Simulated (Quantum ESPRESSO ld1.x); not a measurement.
The numbers below are computed, except where a source is named.
The aim is neutral astatine in [Hg] 6p5. What will ld1.x (Quantum ESPRESSO 7.5) do with this input?

```
 &input
    zed=85.0,
    iswitch=1,
    rel=2,
    dft='PBE',
    config='[Hg] 6p5 6p5',
    lsmall=.true.,
    prefix='ld1',
    max_out_wfc=37,
    file_charge='ld1.rho',
 /
```

Answer. Refused. The program stops in el_config with "occupation wrong": a shell may stand twice only as spin up and down (lsd = 1) or as its two j (rel = 2, l > 0), within their capacities.

Output (excerpt):

```
     Program LD1 v.7.5 starts

 %%%%%%%%%%%%%%%%%%%%%%%%%%%%%%%%%%%%%%%%%%%%%%%%%%%%%%%%%%%%%%%%%%%%%%%%%%%%%%
     Error in routine el_config (16):
     occupation wrong
 %%%%%%%%%%%%%%%%%%%%%%%%%%%%%%%%%%%%%%%%%%%%%%%%%%%%%%%%%%%%%%%%%%%%%%%%%%%%%%

     stopping ...
```

Run on one thread of a shared host, so times are rough (Intel(R) Xeon(R) Processor @ 2.60GHz): 0.32 s of CPU time, 0.59 s wall, peak memory 26 MiB.
